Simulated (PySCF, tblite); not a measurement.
Problem. What does the GFN2-xTB structure of InChI=1S/C6H4ClFO2S/c7-11(9,10)6-3-1-5(8)2-4-6/h1-4H look like in three dimensions?

Solution. 
```xyz
15
C6H4ClFO2S angstrom
O      2.6364   -1.7916   -0.1971
S      2.3142   -0.4826    0.2665
O      2.8015   -0.0394    1.5306
Cl     3.0259    0.8264   -1.1296
C      0.5752   -0.1711    0.1170
C      0.0153    0.8178    0.8975
C     -1.3355    1.0871    0.7625
C     -2.0672    0.3508   -0.1580
F     -3.3751    0.6073   -0.2924
C     -1.4993   -0.6416   -0.9439
C     -0.1479   -0.9033   -0.8006
H      0.6361    1.3498    1.5997
H     -1.8231    1.8493    1.3485
H     -2.1107   -1.1850   -1.6459
H      0.3498   -1.6660   -1.3768
```

Any rigid rotation of these coordinates is as good. Atoms count from 1 in this order. The 6-membered ring C5–C6–C7–C8–C10–C11 has internal angles of 118.4° to 123.0° (sum 720°, against 720° for a flat polygon); it is planar, 0.00 Å rms from its mean plane, widest ring torsion 0°. Of the pairs four or more bonds apart, O3···H12 is among the closest relative to their van der Waals radii: 2.57 Å, 95 % of the sum of Bondi's values. S2 (sulfonyl sulfur) is distorted tetrahedral (angles from 99.9° to 119.8°).

Bonds between heavy atoms (Å): O1=S2 1.426, S2=O3 1.425, S2–Cl4 2.042, S2–C5 1.773, C5–C6 1.379, C6–C7 1.384, C7–C8 1.387, C8–F9 1.340, C8–C10 1.387, C10–C11 1.384, C5–C11 1.379.

Structure optimised with GFN2-xTB, isolated species.

Point group: Cs (every atom within 0.08 Å of its image). Its GFN2-xTB frequencies are all real (lowest 29 cm⁻¹). The numbers are those of one conformer (O1–S2–C5–C6 159°).

These are computed values.

Time and hardware: one of the runs behind this, the PBE0/pcSseg-1 NMR shielding run (15 atoms in its input), took 43 s (wall time) on one thread (processor not recorded).
